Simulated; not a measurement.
Ag2+, configuration [Kr] 4d9. Method: scalar-relativistic Kohn-Sham, PBE, spin-unpolarised, spherical densities, finite nucleus; Fermi nuclear charge, rms radius 4.5454 fm; computed with a radial shooting solver on a logarithmic mesh with Libxc functionals.

Local quantities along the radius. ELF = 1/(1 + alpha^2) is the electron localisation function; alpha = (tau - tau_W)/tau_unif compares the Pauli kinetic energy density with that of the uniform gas; 4 pi r^2 rho is in e/bohr. tau is taken from the large components.

r (bohr)	ELF	alpha	4 pi r^2 rho
0.002219	0.999	0.02364	4.966
0.002563	0.999	0.02440	6.301
0.00296	0.999	0.02542	7.955
0.003418	0.999	0.02677	9.986
0.003947	0.999	0.02852	12.45
0.004559	0.999	0.03078	15.41
0.005265	0.999	0.03369	18.89
0.006129	0.999	0.03773	23.18
0.007078	0.998	0.04280	27.78
0.008175	0.998	0.04956	32.86
0.009441	0.997	0.05875	38.26
0.0109	0.995	0.07149	43.76
0.01259	0.992	0.08960	49.04
0.01454	0.987	0.1160	53.72
0.01679	0.976	0.1556	57.38
0.01955	0.954	0.2206	59.69
0.02258	0.908	0.3181	60.16
0.02608	0.819	0.4707	59.00
0.03012	0.671	0.6999	56.63
0.03478	0.497	1.006	53.89
0.04017	0.365	1.320	51.94
0.04639	0.313	1.481	51.97
0.05357	0.345	1.376	54.78
0.06237	0.461	1.080	60.65
0.07203	0.605	0.8088	67.62
0.08318	0.714	0.6333	73.62
0.09607	0.760	0.5617	76.15
0.1109	0.738	0.5951	73.69
0.1281	0.632	0.7627	66.78
0.148	0.454	1.096	58.26
0.1709	0.321	1.455	52.09
0.1989	0.328	1.433	51.23
0.2298	0.471	1.059	55.28
0.2653	0.650	0.7341	60.06
0.3064	0.753	0.5734	60.52
0.3539	0.769	0.5483	53.91
0.4087	0.686	0.6770	41.75
0.472	0.449	1.108	28.84
0.5451	0.215	1.912	19.91
0.6346	0.211	1.935	16.69
0.7329	0.451	1.104	17.55
0.8464	0.693	0.6656	18.78
0.9775	0.763	0.5573	18.04
1.129	0.738	0.5958	15.12
1.304	0.651	0.7327	11.15
1.506	0.512	0.9768	7.360
1.739	0.350	1.362	4.419
2.024	0.201	1.991	2.348
2.338	0.104	2.941	1.175
2.7	0.046	4.564	0.5284
3.118	0.017	7.669	0.2079
3.601	0.005	14.42	0.06903
4.159	0.001	31.29	0.01855
4.803	0.000	80.48	0.003879
5.547	0.000	251.6	0.0006066

On this mesh the ELF has minima near r = 0.046, 0.17, 0.63 bohr, which separate the shells, and maxima near 0.096 (0.76), 0.35 (0.77), 0.98 (0.76).

Time and hardware: the run behind this took 0.12 s on one thread (processor not recorded).
